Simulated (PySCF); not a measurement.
PySCF job for C3H8N2Si, SMILES N[C@@H]1CN=C1[SiH3], PBE/def2-TZVP. The structure is a stationary point at PBE0-D3(BJ)/def2-SVP. The structure was generated by enumeration; whether it is a known compound was not checked. One conformer was computed; it need not be the lowest.

```python
import numpy as np
from pyscf import gto, scf, dft, lo
from pyscf.data import radii
from pyscf.prop.polarizability import rks as pol

mol = gto.M(
    atom='''
    N    -1.56680202    0.39308571   -1.51071811
    C    -0.90924014   -0.52878799   -0.63500533
    C    -1.57818693   -0.84853213    0.72562296
    N    -0.32860943   -0.46702540    1.41548278
    C     0.23341252   -0.12703676    0.30252944
    Si    1.94949909    0.62371160    0.07736221
    H    -1.05317984    0.52346633   -2.37852126
    H    -1.67471475    1.30768515   -1.07686018
    H    -0.66072497   -1.44349292   -1.20009876
    H    -1.89814977   -1.88675369    0.91521139
    H    -2.41271644   -0.17554153    0.98002471
    H     1.81126706    1.98692937   -0.52401414
    H     2.65226632    0.71594098    1.38734428
    H     2.73493232   -0.21647711   -0.87839222
    ''',
    basis='def2-TZVP',
    charge=0,
    spin=0,
    max_memory=1600,
    verbose=4,
)
mf = dft.RKS(mol, xc='pbe').density_fit(auxbasis='def2-universal-jkfit')
mf.grids.level = 3
mf.conv_tol = 1e-10
mf.max_cycle = 100
mf.kernel()
mf.analyze()

# [left out here: the lines that compute and print the populations, bond orders and multipoles]
```

It prints:

```
[...]
MO #217 energy= 4.91214161061782   occ= 0
MO #218 energy= 4.92426311440147   occ= 0
MO #219 energy= 4.9779077605006    occ= 0
MO #220 energy= 5.0124751216444    occ= 0
MO #221 energy= 5.03830168811038   occ= 0
MO #222 energy= 5.06545671593825   occ= 0
MO #223 energy= 5.1215965235906    occ= 0
MO #224 energy= 5.13630493946502   occ= 0
MO #225 energy= 5.21630010191871   occ= 0
MO #226 energy= 5.24294340886153   occ= 0
MO #227 energy= 5.41038588937789   occ= 0
MO #228 energy= 5.43522580518526   occ= 0
MO #229 energy= 5.48891727712822   occ= 0
MO #230 energy= 5.66896874806556   occ= 0
MO #231 energy= 5.70593880847312   occ= 0
MO #232 energy= 6.02444270662006   occ= 0
MO #233 energy= 6.11682909603499   occ= 0
MO #234 energy= 6.4343752945622    occ= 0
MO #235 energy= 11.01805631342     occ= 0
MO #236 energy= 22.0994392188336   occ= 0
MO #237 energy= 22.35914959149     occ= 0
MO #238 energy= 22.5156500096381   occ= 0
MO #239 energy= 31.618605184633    occ= 0
MO #240 energy= 31.871640332531    occ= 0
 ** Mulliken pop on meta-lowdin orthogonal AOs  **
 ** Mulliken pop  **
pop of  0 N 1s            1.99989
pop of  0 N 2s            1.33627
pop of  0 N 3s            0.00471
pop of  0 N 4s            0.00086
pop of  0 N 5s            0.00003
pop of  0 N 2px           1.63683
pop of  0 N 2py           1.24968
pop of  0 N 2pz           1.21703
pop of  0 N 3px           0.01962
pop of  0 N 3py           0.00442
pop of  0 N 3pz           0.00415
pop of  0 N 4px           0.00128
pop of  0 N 4py           0.00051
pop of  0 N 4pz           0.00045
pop of  0 N 3dxy          0.00186
pop of  0 N 3dyz          0.00121
pop of  0 N 3dz^2         0.00066
pop of  0 N 3dxz          0.00271
pop of  0 N 3dx2-y2       0.00219
pop of  0 N 4dxy          0.00017
pop of  0 N 4dyz          0.00004
pop of  0 N 4dz^2         0.00023
pop of  0 N 4dxz          0.00006
pop of  0 N 4dx2-y2       0.00007
pop of  0 N 4f-3          0.00024
pop of  0 N 4f-2          0.00023
pop of  0 N 4f-1          0.00004
pop of  0 N 4f+0          0.00020
pop of  0 N 4f+1          0.00038
pop of  0 N 4f+2          0.00038
pop of  0 N 4f+3          0.00012
pop of  1 C 1s            1.99986
pop of  1 C 2s            0.99232
pop of  1 C 3s            0.00314
pop of  1 C 4s            0.00044
pop of  1 C 5s            0.00005
pop of  1 C 2px           0.99652
pop of  1 C 2py           1.02496
pop of  1 C 2pz           0.98015
pop of  1 C 3px           0.00438
pop of  1 C 3py           0.00249
pop of  1 C 3pz           0.00378
pop of  1 C 4px           0.00045
pop of  1 C 4py           0.00048
pop of  1 C 4pz           0.00053
pop of  1 C 3dxy          0.00152
pop of  1 C 3dyz          0.00137
pop of  1 C 3dz^2         0.00198
pop of  1 C 3dxz          0.00177
pop of  1 C 3dx2-y2       0.00239
pop of  1 C 4dxy          0.00015
pop of  1 C 4dyz          0.00032
pop of  1 C 4dz^2         0.00023
pop of  1 C 4dxz          0.00034
pop of  1 C 4dx2-y2       0.00017
pop of  1 C 4f-3          0.00016
pop of  1 C 4f-2          0.00052
pop of  1 C 4f-1          0.00014
pop of  1 C 4f+0          0.00023
pop of  1 C 4f+1          0.00021
pop of  1 C 4f+2          0.00055
pop of  1 C 4f+3          0.00011
pop of  2 C 1s            1.99985
pop of  2 C 2s            1.03614
pop of  2 C 3s            0.00422
pop of  2 C 4s            0.00161
pop of  2 C 5s            0.00013
pop of  2 C 2px           0.97020
pop of  2 C 2py           1.12619
pop of  2 C 2pz           0.95918
pop of  2 C 3px           0.00544
pop of  2 C 3py           0.00269
pop of  2 C 3pz           0.00391
pop of  2 C 4px           0.00066
pop of  2 C 4py           0.00036
pop of  2 C 4pz           0.00035
pop of  2 C 3dxy          0.00206
pop of  2 C 3dyz          0.00080
pop of  2 C 3dz^2         0.00183
pop of  2 C 3dxz          0.00170
pop of  2 C 3dx2-y2       0.00212
pop of  2 C 4dxy          0.00020
pop of  2 C 4dyz          0.00024
pop of  2 C 4dz^2         0.00023
pop of  2 C 4dxz          0.00032
pop of  2 C 4dx2-y2       0.00024
pop of  2 C 4f-3          0.00069
pop of  2 C 4f-2          0.00008
pop of  2 C 4f-1          0.00017
pop of  2 C 4f+0          0.00037
pop of  2 C 4f+1          0.00035
pop of  2 C 4f+2          0.00006
pop of  2 C 4f+3          0.00048
pop of  3 N 1s            1.99989
pop of  3 N 2s            1.50099
pop of  3 N 3s            0.01153
pop of  3 N 4s            0.00052
pop of  3 N 5s            0.00004
pop of  3 N 2px           1.12097
pop of  3 N 2py           1.06715
pop of  3 N 2pz           1.51259
pop of  3 N 3px           0.00429
pop of  3 N 3py           0.00263
pop of  3 N 3pz           0.00769
pop of  3 N 4px           0.00029
pop of  3 N 4py           0.00031
pop of  3 N 4pz           0.00086
pop of  3 N 3dxy          0.00056
pop of  3 N 3dyz          0.00326
pop of  3 N 3dz^2         0.00488
pop of  3 N 3dxz          0.00330
pop of  3 N 3dx2-y2       0.00090
pop of  3 N 4dxy          0.00015
pop of  3 N 4dyz          0.00005
pop of  3 N 4dz^2         0.00024
pop of  3 N 4dxz          0.00007
pop of  3 N 4dx2-y2       0.00017
pop of  3 N 4f-3          0.00007
pop of  3 N 4f-2          0.00018
pop of  3 N 4f-1          0.00011
pop of  3 N 4f+0          0.00006
pop of  3 N 4f+1          0.00016
pop of  3 N 4f+2          0.00016
pop of  3 N 4f+3          0.00006
pop of  4 C 1s            1.99986
pop of  4 C 2s            1.08438
pop of  4 C 3s            0.00494
pop of  4 C 4s            0.00176
pop of  4 C 5s            0.00020
pop of  4 C 2px           1.06168
pop of  4 C 2py           0.95565
pop of  4 C 2pz           0.96980
pop of  4 C 3px           0.00214
pop of  4 C 3py           0.00357
pop of  4 C 3pz           0.00730
pop of  4 C 4px           0.00099
pop of  4 C 4py           0.00046
pop of  4 C 4pz           0.00134
pop of  4 C 3dxy          0.00221
pop of  4 C 3dyz          0.00181
pop of  4 C 3dz^2         0.00224
pop of  4 C 3dxz          0.00154
pop of  4 C 3dx2-y2       0.00205
pop of  4 C 4dxy          0.00026
pop of  4 C 4dyz          0.00020
pop of  4 C 4dz^2         0.00061
pop of  4 C 4dxz          0.00044
pop of  4 C 4dx2-y2       0.00028
pop of  4 C 4f-3          0.00095
pop of  4 C 4f-2          0.00034
pop of  4 C 4f-1          0.00020
pop of  4 C 4f+0          0.00016
pop of  4 C 4f+1          0.00051
pop of  4 C 4f+2          0.00024
pop of  4 C 4f+3          0.00054
pop of  5 Si 1s           1.99998
pop of  5 Si 2s           1.99955
pop of  5 Si 3s           1.09487
pop of  5 Si 4s           0.00442
pop of  5 Si 5s           0.00026
pop of  5 Si 2px          1.99978
pop of  5 Si 2py          1.99978
pop of  5 Si 2pz          1.99978
pop of  5 Si 3px          0.75999
pop of  5 Si 3py          0.83453
pop of  5 Si 3pz          0.85664
pop of  5 Si 4px          0.00868
pop of  5 Si 4py          0.00863
pop of  5 Si 4pz          0.00998
pop of  5 Si 5px          0.00118
pop of  5 Si 5py          0.00050
pop of  5 Si 5pz          0.00053
pop of  5 Si 6px          0.00011
pop of  5 Si 6py          0.00007
pop of  5 Si 6pz          0.00007
pop of  5 Si 3dxy         0.00379
pop of  5 Si 3dyz         0.00517
pop of  5 Si 3dz^2        0.00427
pop of  5 Si 3dxz         0.00443
pop of  5 Si 3dx2-y2      0.00482
pop of  5 Si 4dxy         0.00103
pop of  5 Si 4dyz         0.00112
pop of  5 Si 4dz^2        0.00092
pop of  5 Si 4dxz         0.00231
pop of  5 Si 4dx2-y2      0.00138
pop of  5 Si 4f-3         0.00047
pop of  5 Si 4f-2         0.00041
pop of  5 Si 4f-1         0.00004
pop of  5 Si 4f+0         0.00022
pop of  5 Si 4f+1         0.00077
pop of  5 Si 4f+2         0.00043
pop of  5 Si 4f+3         0.00011
pop of  6 H 1s            0.76411
pop of  6 H 2s            0.00522
pop of  6 H 3s            0.00397
pop of  6 H 2px           0.00155
pop of  6 H 2py           0.00037
pop of  6 H 2pz           0.00081
pop of  7 H 1s            0.76894
pop of  7 H 2s            0.00493
pop of  7 H 3s            0.00394
pop of  7 H 2px           0.00164
pop of  7 H 2py           0.00070
pop of  7 H 2pz           0.00022
pop of  8 H 1s            0.87170
pop of  8 H 2s            0.00424
pop of  8 H 3s            0.00267
pop of  8 H 2px           0.00023
pop of  8 H 2py           0.00052
pop of  8 H 2pz           0.00033
pop of  9 H 1s            0.87395
pop of  9 H 2s            0.00484
pop of  9 H 3s            0.00262
pop of  9 H 2px           0.00015
pop of  9 H 2py           0.00061
pop of  9 H 2pz           0.00018
pop of  10 H 1s           0.86922
pop of  10 H 2s           0.00525
pop of  10 H 3s           0.00261
pop of  10 H 2px          0.00045
pop of  10 H 2py          0.00032
pop of  10 H 2pz          0.00019
pop of  11 H 1s           1.06847
pop of  11 H 2s           0.00315
pop of  11 H 3s           0.00058
pop of  11 H 2px          0.00009
pop of  11 H 2py          0.00268
pop of  11 H 2pz          0.00051
pop of  12 H 1s           1.05042
pop of  12 H 2s           0.00418
pop of  12 H 3s           0.00038
pop of  12 H 2px          0.00068
pop of  12 H 2py          0.00003
pop of  12 H 2pz          0.00259
pop of  13 H 1s           1.06772
pop of  13 H 2s           0.00320
pop of  13 H 3s           0.00058
pop of  13 H 2px          0.00091
pop of  13 H 2py          0.00108
pop of  13 H 2pz          0.00131
 [note: PySCF takes these on meta-Lowdin orbitals]
 ** Mulliken atomic charges  **
charge of    0N =     -0.48652
charge of    1C =     -0.02172
charge of    2C =     -0.12286
charge of    3N =     -0.24413
charge of    4C =     -0.10864
charge of    5Si =      0.38896
charge of    6H =      0.22396
charge of    7H =      0.21963
charge of    8H =      0.12031
charge of    9H =      0.11766
charge of   10H =      0.12194
charge of   11H =     -0.07547
charge of   12H =     -0.05829
charge of   13H =     -0.07481
Dipole moment(X, Y, Z, Debye): -0.00884,  0.51325, -1.97282
Mulliken charges [-0.4615  0.0075 -0.1068 -0.1596 -0.0751  0.1159  0.2153  0.2134  0.103
  0.0993  0.097  -0.0246 -0.0023 -0.0215] spin [0. 0. 0. 0. 0. 0. 0. 0. 0. 0. 0. 0. 0. 0.]
lowdin charges [-0.1155 -0.329  -0.2461  0.1291 -0.356   0.2707  0.1545  0.1565  0.1517
  0.1257  0.131  -0.0273 -0.0186 -0.0267] spin [0. 0. 0. 0. 0. 0. 0. 0. 0. 0. 0. 0. 0. 0.]
meta_lowdin charges [-0.4865 -0.0217 -0.1229 -0.2441 -0.1086  0.389   0.224   0.2196  0.1203
  0.1177  0.1219 -0.0755 -0.0583 -0.0748] spin [0. 0. 0. 0. 0. 0. 0. 0. 0. 0. 0. 0. 0. 0.]
IAO charges [-0.5633 -0.045  -0.1652 -0.2762 -0.1418  0.5267  0.2571  0.2521  0.1507
  0.1475  0.1518 -0.1048 -0.0853 -0.1043] spin [0. 0. 0. 0. 0. 0. 0. 0. 0. 0. 0. 0. 0. 0.]
bond order N1-C2: Mayer 1.080, Wiberg (Lowdin) 1.503
bond order N1-C3: Mayer -0.005, Wiberg (Lowdin) 0.107
bond order C2-C3: Mayer 1.014, Wiberg (Lowdin) 1.118
bond order C2-N4: Mayer -0.028, Wiberg (Lowdin) 0.298
bond order C3-N4: Mayer 1.060, Wiberg (Lowdin) 1.271
bond order N1-C5: Mayer 0.007, Wiberg (Lowdin) 0.119
bond order C2-C5: Mayer 0.973, Wiberg (Lowdin) 1.118
bond order C3-C5: Mayer 0.023, Wiberg (Lowdin) 0.468
bond order N4-C5: Mayer 1.877, Wiberg (Lowdin) 2.116
bond order C2-Si6: Mayer 0.000, Wiberg (Lowdin) 0.115
bond order N4-Si6: Mayer 0.060, Wiberg (Lowdin) 0.196
bond order C5-Si6: Mayer 0.959, Wiberg (Lowdin) 1.129
bond order N1-H7: Mayer 0.932, Wiberg (Lowdin) 0.947
bond order N1-H8: Mayer 0.933, Wiberg (Lowdin) 0.943
bond order C2-H9: Mayer 0.920, Wiberg (Lowdin) 0.811
bond order C3-H10: Mayer 0.931, Wiberg (Lowdin) 0.879
bond order C3-H11: Mayer 0.931, Wiberg (Lowdin) 0.867
bond order Si6-H12: Mayer 0.938, Wiberg (Lowdin) 0.944
bond order Si6-H13: Mayer 0.955, Wiberg (Lowdin) 0.949
bond order Si6-H14: Mayer 0.938, Wiberg (Lowdin) 0.945
dipole / D [-0.0088  0.5133 -1.9728] traceless quadrupole (Buckingham) / D A [[-1.4472 -0.9128 -3.5231]
 [-0.9128  5.1057  0.0849]
 [-3.5231  0.0849 -3.6585]]
ESP charges [-0.9766  0.2871 -0.0344 -0.4744  0.2637  0.002   0.3664  0.3761  0.0473
  0.0711  0.1209 -0.0341  0.0154 -0.0306]
Isotropic polarizability 79.5365068568
Polarizability anisotropy 22.187660949
 [note: in bohr^3; PySCF takes this anisotropy from the diagonal elements only, so it depends on the orientation. The off-diagonal elements (xy 10.35, xz -1.60, yz -5.02) make the rotationally invariant anisotropy larger]
```

The calculation finished and met its thresholds.

Cost: very roughly 110 core-seconds.
